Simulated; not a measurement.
Geometry (Å), basis def2-TZVPD:
```xyz
2

O      0.00000     0.00000    -1.58508
Te     0.00000     0.00000     0.24386
```

Output of a run of the program:

```
WARN dft: RAYON_NUM_THREADS=1 ignored (pool sized by the plan → 1); use --threads N
Functional definition: PBE0
integrals: 0.02 GiB planned
661 factors; their error is unknown
mean field: 0.33 GiB planned
mean field evaluation 1: about -9331.7477 eV, gradient 3.5e1 eV
mean field evaluation 2: about -9312.5413 eV, gradient 8.3e1 eV
mean field evaluation 4: about -9337.5155 eV, gradient 5.9e0 eV
mean field evaluation 8: about -9337.6501 eV, gradient 1.2e-1 eV
mean field evaluation 16: about -9337.8251 eV, gradient 3.4e-4 eV
mean field evaluation 32: about -9336.9096 eV, gradient 3.5e0 eV
mean field -9337.82512068 eV, -343.1587437799 hartree, gradient 1.8e-5 eV, S^2 3.763045; 6 other end points of the search recorded, 0 dependent functions left out
reference -9337.82514725 eV, -343.1587447564 hartree; 18, 15 occupied and 81, 84 virtual orbitals, 661 factors
Total energy: -9337.82514725 eV, -343.1587447564 hartree
```

**Question.** Write an input that produces this run.

**Answer.** One answer among several that fit: 
Input:
```yaml
crystal:
  periodic: [false, false, false]
  atoms:
    - {symbol: O, position_ang: [-0.00000000, -0.00000000, -1.58507744]}
    - {symbol: Te, position_ang: [0.00000000, 0.00000000, 0.24385807]}
basis:
  gaussian:
    orbitals: def2-TZVPD
hamiltonian:
  xc: {name: PBE0}
total_charge: -1
magnetization: {spin_polarized: true, initial_magnetization: 3}
```
